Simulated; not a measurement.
Z-matrix (Å, degrees):
```
C
B 1 1.538
Al 1 1.960 2 109.3
H 1 1.096 2 111.3 3 -115.4
H 1 1.094 2 113.3 3 118.7
O 2 1.366 1 119.2 3 -89.5
H 2 1.206 1 122.1 3 87.3
H 3 1.588 1 120.1 2 -67.9
H 3 1.587 1 120.1 2 113.0
H 6 0.959 2 112.9 1 178.5
```

The species carries charge 0 and has multiplicity 1.

(1) List the ωB97M-V/def2-TZVPP orbital energies in eV. (Estimate.)

Results:

(1) Computed: Occupied: -1531.99, -526.51, -280.38, -188.06, -116.60, -76.29, -76.06, -76.06, -31.45, -21.93, -18.04, -15.56, -14.03, -13.76, -13.21, -12.83, -11.24, -10.55, -10.09. Lowest empty: 0.18, 1.97, 2.24, 2.44, 2.85, 3.25, 3.70, 4.34.

Wall-clock times of runs on this molecule (10 atoms): B97M-V/def2-TZVPP single point, 13 s; wB97M-V/def2-TZVPP single point, 15 s. They ran on 2 threads of Arm Neoverse V1. The hosts were shared, and the program was a development build.
